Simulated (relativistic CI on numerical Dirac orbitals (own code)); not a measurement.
## What each ingredient does to the levels of Ts CX

Base calculation: Dirac-Coulomb-Breit CI, orbitals from a KLI potential per configuration, a model potential for QED, unscaled Slater integrals.

Configurations in the expansion (outside the closed core 1s2): 2s²2p⁴, 2s2p⁵, 2p⁶, 2s²2p³3s, 2s²2p³3p, 2s²2p³3d, 2p⁵3s, 2s2p⁴3s, 2s²2p³4s, 2p⁵3p, 2s²2p²3s², 2s²2p³4p, 2p⁵3d, 2s2p⁴3p, 2s²2p³4d, 2s²2p³4f. Levels of other configurations are missing.

Variants: (1) P86 correlation estimate; (2) QED terms removed. Shifts of the energy above 2s²2p⁴ ³P2, in eV, for the lowest level and the first level of each name with at least 55 % of one term (blank where a level changes its place among those of its configuration and J or its character, or is not in the variant):

```
        Level     Base  Δ(1)    Δ(2)
   2s²2p⁴ ³P2      0.0   0.0     0.0
   2s²2p⁴ ¹S0    128.1   0.0    +0.1
   2s²2p⁴ ³P1  14355.4   0.0   +17.8
   2s²2p⁴ ¹D2  14361.4   0.0   +17.8
   2s2p⁵ ³P°2  15040.0  -0.1   +91.5
   2s2p⁵ ¹P°1  15219.7  -0.1   +91.6
 2s²2p³3p ³P0  24465.0  +1.2   +19.1
2s²2p³3d ³P°0  24597.1  +1.2   +27.6
   2s²2p⁴ ³P0  28900.7   0.0   +36.9
   2s2p⁵ ³P°0  29479.9  -0.1  +109.6
   2s2p⁵ ³P°1  29515.9  -0.1  +109.6
      2p⁶ ¹S0  30360.7  -0.2  +182.6
 2s²2p³4p ³P0  33088.1  +1.6   +24.2
2s²2p³4d ³P°0  33140.8  +1.7   +27.7
 2s²2p³4f ³D1  33494.6  +1.9   +28.2
2s²2p³3s ³D°3  34342.6  +1.1   +14.0
2s²2p³3s ³S°1  34359.6  +1.1   +14.0
2s²2p³3s ¹D°2  34366.7  +1.1   +14.1
2s²2p³3s ³P°1  34479.0  +1.1   +14.0
2s²2p³3s ³P°0  34479.4  +1.1   +14.2
 2s²2p³3p ³D1  34658.4  +1.2   +36.2
```

At this charge energies of transitions that change n are usually good to better than 1 %, and those within a shell (Δn = 0) to a few per cent.

Ionisation energy from the two ground configurations alone: base 44024.2 eV; QED terms removed 44054.1 eV.

LS names give the leading component of a level, which can be under half, so a name can repeat, a term be missing and a line seem to break the LS rules.

Timing: 3 timed runs behind this needed 0.54 to 2.3 s of wall time each, on one thread (processor not recorded).
